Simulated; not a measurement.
Results at the PBE0-D4/def2-TZVP geometry: HOMO–LUMO gap (PBE0/def2-TZVPP) 8.11 eV; HOMO–LUMO gap (B3LYP/def2-TZVPP) 7.59 eV; HOMO energy (B3LYP/def2-TZVPP) -9.05 eV.

Each molecule was computed in one conformer, which needn't be the lowest.

Problem. Which molecule gave them?
A. `[SiH3][SiH]1CO[SiH2]1`
B. `OBC(F)Cl`
C. `OB(Cl)CF`
D. `BOC(F)Cl`

Solution. D. The others give `OB(Cl)CF`: 8.63, 8.16, -8.61; `OBC(F)Cl`: 7.64, 7.18, -8.31; `[SiH3][SiH]1CO[SiH2]1`: 6.88, 6.51, -7.34.

B3LYP here is the variant with VWN-RPA as its local correlation; programs differ in this.

Wall-clock times of runs on species here: PBE0-D4/def2-TZVP vibrational analysis (3 runs), 2 to 2.7 min each. They ran on 2 threads of Arm Neoverse V1 or Arm Neoverse V2. Shared hosts; development build.
